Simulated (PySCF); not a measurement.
An unknown gives this computed stick spectrum. Theory: TDDFT PBE0/def2-SVPD, vertical, gas phase, core orbitals frozen in the response in PySCF 2.14.0, density-fitted response routines. Geometries: GFN2-xTB, one conformer each.

```
state  ν̃ (cm⁻¹)       f  main configurations (H = HOMO, L = LUMO)
   S1      26280  0.0000                                 H→L (96%)
   S2      31350  0.0000                               H-2→L (92%)
   S3      38730   0.278                               H-1→L (96%)
   S4      42690  0.0000                               H→L+1 (89%)
   S5      49080  0.0021                H-3→L (60%), H-2→L+1 (28%)
   S6      50990  0.0009                H-2→L+1 (62%), H-3→L (34%)
```

Orbital energies (eV): HOMO-3 -10.05, HOMO-2 -8.41, HOMO-1 -8.09, HOMO -7.67, LUMO -2.77, LUMO+1 -0.64, LUMO+2 -0.16.

Question: Which candidate is it?
A. `CC(F)(F)OC=C=O`
B. `O[SiH2]c1ccncc1`
C. `O=C1C=C(O[SiH3])C(=O)C1`
D. `C=C/C=C/C=C/OC=O`

Answer: C. Its S1 lies at 3.26 eV; the nearest of the others has S1 at 2.79 eV. S1 is HOMO→LUMO (96%). Löwdin shares by element: HOMO oxygen 63% or more, carbon 22% or more; LUMO carbon 50% or more, oxygen 20% or more (atoms not listed hold the other 30%). At the same level the other candidates give, for their lowest levels:
- `CC(F)(F)OC=C=O`: 2.79 eV (f 0.000); 6.25 eV (f 0.009); 6.99 eV (f 0.000); 7.39 eV (f 0.010); 7.40 eV (f 0.042); T1 2.31 eV; HOMO -6.85, LUMO -1.93 eV
- `C=C/C=C/C=C/OC=O`: 4.45 eV (f 1.240); 5.44 eV (f 0.083); 5.55 eV (f 0.001); 5.98 eV (f 0.008); 6.15 eV (f 0.000); T1 2.39 eV; HOMO -6.29, LUMO -1.72 eV
- `O[SiH2]c1ccncc1`: 4.47 eV (f 0.004); 5.06 eV (f 0.000); 5.40 eV (f 0.044); 6.19 eV (f 0.028); 6.36 eV (f 0.000); T1 3.82 eV; HOMO -7.41, LUMO -1.38 eV

Shape of the structure used: `[O:1]=[C:2]1[CH:3]=[C:4]([O:5][SiH3:6])[C:7](=[O:8])[CH2:9]1`: C3–C4–O5–Si6 180°.
Triplets come from the Tamm–Dancoff approximation.

Cost: 4 timed runs behind this (TDDFT PBE0/def2-SVPD; inputs of 12 to 17 atoms) took 47 to 68 s of wall time each, on one thread of various Arm Neoverse and Intel Xeon processors. The hosts were shared, so the times are rough.
